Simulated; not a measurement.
Saddle point of CH10OSi2, closed shell (Si₂H₆ ([SiH3][SiH3]) + CH₄O ([CH3][OH]) → CH₈OSi₂ ([CH3][O][SiH2][SiH3]) + H₂; bonds formed: Si1–O7, H2–H6; bonds broken: Si1–H2, H6–O7), PBE0-D4/def2-TZVP structure:

Si1  (-0.367, -0.858, 0.577)
H2  (1.119, -0.251, 1.402)
H3  (-1.250, -1.312, -0.563)
H4  (-0.436, -1.996, 1.529)
Si5  (-1.318, 1.136, 1.329)
H6  (1.515, -0.390, 0.308)
O7  (1.062, -0.843, -0.596)
C8  (1.047, -0.193, -1.868)
H9  (-0.692, 2.252, 0.560)
H10  (-2.792, 1.224, 1.124)
H11  (-1.010, 1.344, 2.769)
H12  (0.163, -0.525, -2.410)
H13  (1.944, -0.481, -2.415)
H14  (1.015, 0.892, -1.744)
(Å)

Energies are electronic, without zero-point energy. Barriers and step energies count from the start structure reached by relaxing down the imaginary mode; all methods use the PBE0-D4 structures, on which another method's saddle can fall below an end. Program: an electronic-structure code. Basis: def2-TZVPP, with def2-QZVPP for the basis limit. Cores are frozen in the correlated methods. B3LYP uses VWN-RPA correlation. Extrapolation: Hartree–Fock as exp(−7.88 √X), correlation as X^−2.97.

```tsv
method	barrier (kcal/mol)	step energy (kcal/mol)
SPW92	23.04	-9.39
PBE-D4	?	-10.45
BLYP-D4	34.31	-12.76
r2SCAN-D4	33.11	-12.14
B97M-V	34.79	-11.23
PBE0-D4	34.35	-10.23
B3LYP-D4	?	-12.30
r2SCAN0-D4	35.58	-11.58
BHLYP-D4	40.93	-12.21
CAM-B3LYP-D4	?	-12.12
wB97X-V	37.99	-11.35
wB97M-V	36.70	-11.38
B2PLYP	38.02	-12.46
PBE-QIDH	36.67	-11.33
RPA on PBE	39.20	-11.47
HF	52.26	-11.91
MP2	36.88	-13.23
CCSD	41.08	-11.18
CCSD(T)	38.69	-11.52
```

(1) Fill in the withheld barriers. (To be estimated.)

No T1 diagnostic of these runs exceeds 0.014.

## Answers

(1) The calculation gives: CAM-B3LYP-D4 37.40; B3LYP-D4 36.80; PBE-D4 30.83 kcal/mol. Each is the energy of the saddle less that of the start structure, by the same method.

For comparison, the barrier by CCSD(T) at an estimated basis limit (MP2 extrapolated from triple and quadruple zeta, plus CCSD(T) − MP2 in triple zeta) is 37.86 kcal/mol.

Labels in which every atom is bracketed show which atoms are joined, not bond orders.

For scale, one of the runs: CCSD(T)/def2-TZVPP, 286 basis functions, launched by `dft run in.yaml --threads 8 --pin off --events-out ev --progress --plain --max-ram 19148MiB`. The run took 120 s on 8 CPU threads of an Arm Neoverse V1 (shared host), with 8.3 GiB of host memory at its peak.
